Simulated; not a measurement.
Correlation energies of C₂H₆BNOS, SMILES `CB(O)C(=N)S` by basis set

Cartesian coordinates in Å:
```
C 0.367 -1.414 -0.240
B 0.375 0.066 0.273
O 1.343 0.552 1.087
C -0.727 1.166 -0.083
N -0.702 2.355 0.363
S -2.083 0.772 -1.148
H 1.208 -2.009 0.125
H 0.389 -1.445 -1.335
H -0.555 -1.923 0.060
H 2.017 -0.092 1.317
H 0.116 2.475 0.962
H -1.747 -0.504 -1.379
```

Charge 0, multiplicity 1. The structure was optimised at the PBE0-D4/def2-TZVP level. It is one conformer, not always the lowest. Frozen core, restricted reference, the Gaussian-basis code of the program. CBS rows extrapolate triple and quadruple zeta; past MP2 they add the triple-zeta difference.

```json
{"basis": "def2-SVP", "HF (Eh)": "-630.50084", "MP2 corr.": "-0.83571", "CCSD corr.": "-0.88916", "(T)": "-0.02913", "CCSD(T) total": "-631.41913"}
{"basis": "def2-TZVPP", "HF (Eh)": "-630.91234", "MP2 corr.": "-1.04800", "CCSD corr.": "-1.09113", "(T)": "-0.04902", "CCSD(T) total": "-632.05249"}
{"basis": "def2-QZVPP", "HF (Eh)": "-630.93444", "MP2 corr.": "-1.12491", "CCSD corr.": "–", "(T)": "–", "CCSD(T) total": "–"}
{"basis": "CBS(def2)", "HF (Eh)": "-630.93748", "MP2 corr.": "-1.18188", "CCSD corr.": "-1.22501", "(T)": "as TZ", "CCSD(T) total": "-632.21151"}
```

Wall times of runs on this molecule (12 atoms): PBE0-D4/def2-SVP single point, 1.1 s; CCSD(T)/def2-SVP single point, 8 s; PBE0-D4/def2-TZVPP single point, 9.5 s; MP2/def2-QZVPP single point, 27 s; PBE0-D4/def2-TZVP vibrational analysis, 3 min; CCSD(T)/def2-TZVPP single point, 3.4 min. They ran on 4 threads of AMD EPYC 7R43. The hosts were shared with other jobs. The program was a development build.
